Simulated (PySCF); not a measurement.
Löwdin shares of the frontier orbitals

C8H9N.
Structure used (GFN2-xTB), in Å, numbered top down from 1:
```
atom  x, y, z in Å
C1     3.5296   -0.1235   -0.3169
N2     2.5612   -0.8834   -0.0749
C3     1.2385   -0.4879   -0.1835
C4     0.3228   -1.3792   -0.7438
C5    -1.0137   -1.0476   -0.8149
C6    -1.4835    0.1586   -0.3035
C7    -2.9376    0.5086   -0.3940
C8    -0.5714    1.0310    0.2758
C9     0.7740    0.7227    0.3296
H10    4.5287   -0.5034   -0.1571
H11    3.4421    0.8983   -0.6992
H12    0.6834   -2.3174   -1.1367
H13   -1.7121   -1.7390   -1.2649
H14   -3.1565    0.9313   -1.3754
H15   -3.2110    1.2439    0.3590
H16   -3.5572   -0.3764   -0.2657
H17   -0.9175    1.9674    0.6905
H18    1.4712    1.4022    0.7992
```

Method: PySCF, TDDFT PBE0/def2-SVPD, vertical, gas phase, core orbitals frozen in the response.

Frontier orbitals with the atoms that hold most of them (Löwdin shares over 4%, at most four atoms; ? is withheld):

```
orbital  ε (eV)                           atoms
 LUMO+2    0.61  N2 17%, C3 14%, C6 13%, C1 12%
 LUMO+1   -0.25  C5 18%, C4 18%, C9 18%, C8 18%
   LUMO   -1.09                               ?
   HOMO   -6.39                               ?
 HOMO-1   -7.37  C5 22%, C9 21%, C4 20%, C8 18%
 HOMO-2   -7.91   N2 40%, C1 15%, C3 12%, C8 6%
 HOMO-3   -9.34    N2 20%, C1 16%, C3 9%, C5 9%
```

Which atoms hold the LUMO, and with what shares?

C1 (bonded to N and 2 H) 29%; N2 (bonded to 2 C) 24%; C6 (bonded to 3 C) 8%; C3 (bonded to 2 C and N) 7%. By element: carbon 44% or more, nitrogen 24%.

Give the leading atoms of the HOMO.

N2 (bonded to 2 C) 22%; C6 (bonded to 3 C) 16%; C3 (bonded to 2 C and N) 15%; C4 (bonded to 2 C and H) 8%. By element: carbon 39% or more, nitrogen 22%.

The HOMO–LUMO gap is 5.30 eV. Where does the response calculation put the lowest singlet, and from which orbitals?

S1 is at 4.10 eV (f = 0.102), 1.20 eV below the gap, made of HOMO→LUMO (82%), HOMO-2→LUMO (13%). 

Give energy, strength and leading configuration of S1 and S3, and follow the Löwdin shares of the leading atoms from the occupied to the empty orbital.

- S1 (4.10 eV, f 0.102), HOMO→LUMO (82%): N2 22% → 24%, C6 16% → 8%, C1 at most 9% → 29%
- S3 (5.48 eV, f 0.151), HOMO-2→LUMO (76%): N2 40% → 24%, C1 15% → 29%

One conformer stands for the species.

The TDDFT PBE0/def2-SVPD run behind this (18 atoms in its input) took 2 min of wall time on one thread (processor not recorded).
